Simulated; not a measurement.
Reactions of `FB[CH2][GeH3]`.

Program: an electronic-structure code. Geometries: PBE0-D4/def2-TZVP. ΔE: electronic, gas phase. CBS: MP2 limit from def2 TZ/QZ plus the TZ coupled-cluster correction, frozen cores. This one scheme is used for every species, atoms too. DFT in def2-TZVPP. B3LYP here is the variant with VWN-RPA as its local correlation; programs differ in this. No spin–orbit coupling; open shells (•) take unrestricted orbitals. Spin–orbit coupling would lower the free atoms: a little for B, C, F; clearly for Ge. Bonds to Ge, Se are less sure, by a few kJ/mol each and by 10 to 20 or more in all where they break to atoms, as the def2 sets lack core-valence functions. Scalar relativity is left out up to krypton. One conformer a species, not always the lowest.

```
                                                  reaction  ωB97X-V (kcal/mol)  B3LYP-D4 (kcal/mol)
               `FB[CH2][GeH3]` + H₂ → `B[CH2][GeH3]` + H–F                31.3                 31.6
                     `FB[CH2][GeH3]` + H₂O → `OCBF` + GeH₄                22.3                 22.6
               `FB[CH2][GeH3]` + H₂ → `BF` + `[CH3][GeH3]`                 0.8                  1.1
           `FB[CH2][GeH3]` + `BO` → `BO[CH2][GeH3]` + `BF`                30.1                 29.6
       `FB[CH2][GeH3]` + `CNC` → `CN(C)BF` + `[CH3][GeH3]`               -29.8                -30.7
  `FB[CH2][GeH3]` + `NC(=O)S` → `O=C(S)[NH][GeH3]` + `CBF`                -7.2                 -7.1
 `FB[CH2][GeH3]` + `CC(=O)O` → `CC(=O)OBF` + `[CH3][GeH3]`               -21.6                -22.3
          `FB[CH2][GeH3]` + `BSC` → `CS[BH][GeH3]` + `CBF`                -0.8                 -1.3
               `FB[CH2][GeH3]` → B• + C• + F• + Ge• + 6 H•               837.9                833.8
`FB[CH2][GeH3]` + `C#C[SeH]` → `C#C[Se]BF` + `[CH3][GeH3]`               -10.9                -11.6
```

Problem. Give the CCSD(T)/CBS values in the same order. (Estimate.)

Solution. The program gave: 29.5, 26.4, 1.6, 31.5, -29.9, -6.7, -21.6, -0.9, 835.5, -11.6 kcal/mol.

Largest T1 diagnostic: 0.015, for `NC(=O)S`.

Wall-clock times of runs on species here (2 to 12 atoms): PBE0-D4/def2-TZVPP single point (22 runs), 0.05 to 4.1 s each; wB97X-V/def2-TZVPP single point (22 runs), 0.15 to 10 s each; PBE0-D4/def2-TZVP relaxation (22 runs), 0.15 to 51 s each; PBE0-D4/def2-TZVP vibrational analysis (19 runs), 0.15 s to 3.6 min each. They ran on 2 to 4 threads of various AMD EPYC, Arm Neoverse and Intel Xeon processors (where recorded). Some hosts were shared with other jobs. The program was a development build.
